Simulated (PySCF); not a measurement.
**One change at a time: excitation energies**

Computed, not measured: TDDFT wB97X-D/def2-SVPD, vertical, gas phase, core orbitals frozen in the response (PySCF 2.14.0, density-fitted response routines). Geometries: PBE0-D3(BJ)/def2-SVP; one conformer of each isolated species. Triplets are in the Tamm–Dancoff approximation. Relativistic effects are left out although some hold elements past zinc.

Parent: SiMe4, `C[Si](C)(C)C`, with lowest singlet excitation energy 8.26 eV, HOMO energy -10.21 eV, HOMO–LUMO gap 12.32 eV, LUMO energy 2.11 eV. Its spectrum: 150 nm (f 0.278 summed over 3 states); 134 nm (f 0.000); 132 nm (f 0.149 summed over 3 states); 131 nm (f 0.000 summed over 3 states).

Shifts from the parent:

```
                        change                            SMILES  Δ S1 (eV)  Δ HOMO (eV)  Δ gap (eV)  Δ LUMO (eV)
ligand (all four): Me to vinyl              C=C[Si](C=C)(C=C)C=C      -2.22        +0.76       -2.07        -1.31
   ligand (all four): Me to Et                  CC[Si](CC)(CC)CC      -0.49        +0.69       -0.58        +0.12
  ligand (all four): Me to NCS      S=C=N[Si](N=C=S)(N=C=S)N=C=S      -3.48        +0.50       -2.83        -2.32
  ligand (all four): Me to OEt              CCO[Si](OCC)(OCC)OCC      -0.22        +0.32       -0.26        +0.06
 ligand (all four): Me to GeH3  [GeH3][Si]([GeH3])([GeH3])[GeH3]      -1.63        +0.63       -1.46        -0.84
```

Question: Predict the same shifts for this change: ligand (all four): Me to CF3 (`FC(F)(F)[Si](C(F)(F)F)(C(F)(F)F)C(F)(F)F`).

Answer: Δ lowest singlet excitation energy +0.36 eV, Δ HOMO energy -2.37 eV, Δ HOMO–LUMO gap +1.28 eV, Δ LUMO energy -1.09 eV. Spectrum: 8.62 eV (f 0.000); 8.64 eV (f 0.000 summed over 2 states); 8.78 eV (f 0.000); 8.80 eV (f 0.000); 9.21 eV (f 0.000). S1 falls most with ligand (all four): Me to NCS (-3.48 eV), and it rises most with ligand (all four): Me to CF3 (+0.36 eV). S1 is simply the lowest singlet of each species and needn't be the same kind of state throughout. Over these 6 changes the shifts of S1 and of the HOMO–LUMO gap correlate with r = 0.96.

Without π bonds the low states are Rydberg-like; a valence basis with one diffuse set may place them up to an eV too high.

Run times: 7 timed runs behind this (TDDFT wB97X-D/def2-SVPD; inputs of 13 to 33 atoms) needed 33 s to 5.9 min of wall time each (median 61 s), on 1 to 2 threads of various AMD EPYC, Arm Neoverse and Intel Xeon processors. The hosts were shared with other jobs, which can slow a run.
